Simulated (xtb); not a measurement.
Intended: Cl₂Ge (SMILES [Cl][Ge][Cl]), singlet, geometry from GFN2-xTB, atoms displaced at random by about 0.06 Å a coordinate, GFN2-xTB run with xtb.

The xtb input:
```
$ xtb mol.xyz --gfn 2 --chrg 0 --uhf 0 --opt --alpb acetonitrlie --json

# file mol.xyz
3

Ge     0.06709666    -0.00032760     0.73910002
Cl     1.01760080     1.31851443    -0.71319035
Cl    -0.96167744    -1.27987666    -0.65536563
```

What the program printed (banner, timings and long lists left out):

```
   ID    Z sym.   atoms
    1   32 Ge     1
    2   17 Cl     2, 3

           -------------------------------------------------
          |                Calculation Setup                |
           -------------------------------------------------

########################################################################
[ERROR] Program stopped due to fatal error
-2- Could not setup defaults
-1- solv_model_loadInternalParam: solvent: 'acetonitrlie' is not parametrized
########################################################################
```

Q: Find the mistake and give the fix.

A: The solvent name is misspelt. The program stops before any SCF cycle: `-1- solv_model_loadInternalParam: solvent: 'acetonitrlie' is not parametrized`. Mend: a solvent from the ALPB list, or none as in the mended run.
```diff
-$ xtb mol.xyz --gfn 2 --chrg 0 --uhf 0 --opt --alpb acetonitrlie --json
+$ xtb mol.xyz --gfn 2 --chrg 0 --uhf 0 --opt --json
```
The mended run converges to -11.16815 Eh.
